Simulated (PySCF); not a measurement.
Am⁺: ionisation energy

Am⁺ [Rn] 5f7 7s1 (9S) → Am²⁺ [Rn] 5f7 (8S), as a difference of total energies. All numbers are calculated (PySCF 2.14, the spin-free X2C one-electron Hamiltonian (Gaussian nucleus), in cc-pVDZ-X2C (9s8p6d4f1g, 100 functions)). Correlated levels: valence: [Xe] 4f14 5d10 frozen. The calculations carry no spin-orbit coupling.

| method | ionisation energy (eV) |
| --- | --- |
| UHF | 10.868 |
| MP2 (valence) | 11.761 |
| SCS-MP2 (valence) | 11.462 |
| CCSD (valence) | 11.579 |
| CCSD(T) (valence) | 11.652 |

**Question.** How much does correlation contribute at CCSD(T) (valence)?

**Answer.** 11.652 − (10.868) = 0.784 eV, measured against UHF.

Errors of the correlated levels include the incompleteness of this basis and the frozen core.

For comparison: 11.7 ± 0.4 eV (semi-empirical (NIST evaluation); NIST Atomic Spectra Database, ionization energies).
